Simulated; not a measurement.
Harmonic frequencies (cm⁻¹) at PBE0-D4/def2-TZVP from the program: 110, 258, 371, 508, 663, 2705.

Each molecule was computed in one conformer, which needn't be the lowest.

Question: Which molecule is it?
A. `[NH2][AlH]`•
B. `[SH][Al][Br]`•
C. `[Mg][SH]`•
D. `N#[C][Ge]([F])[F]`•

Answer: B.

Wall-clock times of runs on species here: PBE0-D4/def2-TZVP vibrational analysis (4 runs), 7.5 s to 3 min each. They ran on 2 threads (processor not recorded). Development build of the program.
